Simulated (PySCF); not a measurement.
These are ωB97X-D3(BJ)/def2-TZVP // PBE0-D3(BJ)/def2-TZVP in PySCF values and carry that method's errors. Gas-phase values, no solvent. Excitations are Tamm–Dancoff values on a coarser integration grid. The basis has no diffuse functions, so Rydberg states are missing or too high.

Reference species (SMILES): `C/C=[SiH]/C` (neutral, multiplicity 1).

```yaml
dipole_moment: 1.38 D
HOMO: -8.02 eV
T1 excitation (TDA): 2.87 eV
```

Changed species: `[SiH3]C1CC1`.

Q: What does the change do to the dipole moment, HOMO and T1 excitation (TDA)?

A: the dipole moment falls by 0.43 D, to 0.95 D; the HOMO decreases by 2.73 eV, to -10.75 eV; the T1 excitation (TDA) increases by 5.35 eV, to 8.22 eV.
